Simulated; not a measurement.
Ta III, 71 electrons, occupied as [Xe] 4f14 5d3 (the NIST ground configuration). Calculated with a radial shooting solver on a logarithmic mesh with Libxc functionals: non-relativistic Kohn-Sham, BLYP, spin-unpolarised, spherical densities, point nucleus; relativity is left out, which matters for an element this heavy.

X-ray form factor f0, the Fourier transform of the density (f0(0) = 71):

sin(theta)/lambda (1/angstrom)  f0 (electrons)
0.05                                    70.241
0.1                                     68.141
0.15                                    65.125
0.2                                     61.642
0.25                                    58.035
0.3                                     54.512
0.4                                     48.094
0.5                                     42.626
0.6                                     37.953
0.8                                     30.322
1                                       24.548
1.25                                    19.667
1.5                                     16.696
2                                       13.130

Timing: the calculation behind this took 0.12 s of wall time on one thread (processor not recorded).
